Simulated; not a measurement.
Reactions of C$_{2}$H$_{9}$NOSi (`C[SiH2]OCN`).

Gas-phase electronic energies from the program, PBE0-D4/def2-TZVP geometries. CCSD(T)/CBS adds triple-zeta CCSD(T) − MP2 to the extrapolated MP2 energy (def2 sets, frozen cores). This one scheme is used for every species. Functionals use def2-TZVPP. B3LYP here is the variant with VWN-RPA as its local correlation; programs differ in this. Each species was taken in one conformer, which may not be the lowest.

```
                                                       reaction  B3LYP-D4 (kcal/mol)  CCSD/CBS(def2) (kcal/mol)  MP2/CBS(def2) (kcal/mol)  PBE0-D4 (kcal/mol)  CCSD(T)/CBS(def2) (kcal/mol)
                                    `C[SiH2]OCN` → `NCCO[SiH3]`                 11.6                       11.1                      11.8                12.2                          11.3
                                   `C[SiH2]OCN` → `C[SiH](N)CO`                 -0.7                       -0.9                      -2.1                -2.1                          -1.5
      `C[SiH2]OCN` + `N=C[SiH2]F` → `NCO[SiH2]F` + `C[SiH2]C=N`                 -9.3                       -9.0                      -9.4                -9.3                          -9.2
    `C[SiH2]OCN` + `C=CN[SiH3]` → `C=CN(C)[SiH3]` + `NCO[SiH3]`                 12.0                       13.0                      12.5                12.6                          12.6
                       `C[SiH2]OCN` + HCl → `NCO[SiH2]Cl` + CH₄                -32.0                      -31.2                     -32.6               -31.2                         -31.3
`C[SiH2]OCN` + `CO[SiH](Cl)Cl` → `NCO[SiH2]Cl` + `CO[SiH](C)Cl`                 -6.7                       -6.5                      -6.6                -6.6                          -6.5
                        `C[SiH2]OCN` + H–F → `C[SiH2]OCF` + NH₃                 -5.1                       -3.0                      -1.4                -3.7                          -2.7
                                    `C[SiH2]OCN` → `C[SiH2]NCO`                  6.7                        6.7                       6.3                 5.7                           6.5
                               `C[SiH2]OCN` → `COCN` + `[SiH2]`                 92.3                       94.1                     101.1                95.2                          94.7
        `C[SiH2]OCN` + `N[SiH2]CF` → `C[SiH2]CF` + `NCO[SiH2]N`                 -6.9                       -6.9                      -7.0                -7.1                          -7.0
```

Largest T1 diagnostic: 0.014, for `[SiH2]`.

Wall-clock times of runs on species here (2 to 14 atoms): PBE0-D4/def2-TZVPP single point (23 runs), 0.15 to 4.1 s each on 2 to 4 threads; B3LYP-D4/def2-TZVPP single point (23 runs), 0.25 to 7 s each on 2 to 4 threads; PBE0-D4/def2-TZVP relaxation (23 runs), 0.65 to 72 s each on 2 to 4 threads, plus one NVIDIA H100 GPU for one of the runs; CCSD(T)/def2-TZVPP single point (23 runs), 0.25 s to 8.8 min each on 2 to 4 threads, plus one NVIDIA H100 GPU for 2 of the runs; PBE0-D4/def2-TZVP vibrational analysis (21 runs), 0.9 s to 4.1 min each on 2 to 4 threads, plus one NVIDIA H100 GPU for one of the runs. They ran on various AMD EPYC, Arm Neoverse and Intel Xeon processors (where recorded). Some hosts and some GPUs were shared with other jobs. The program was a development build.
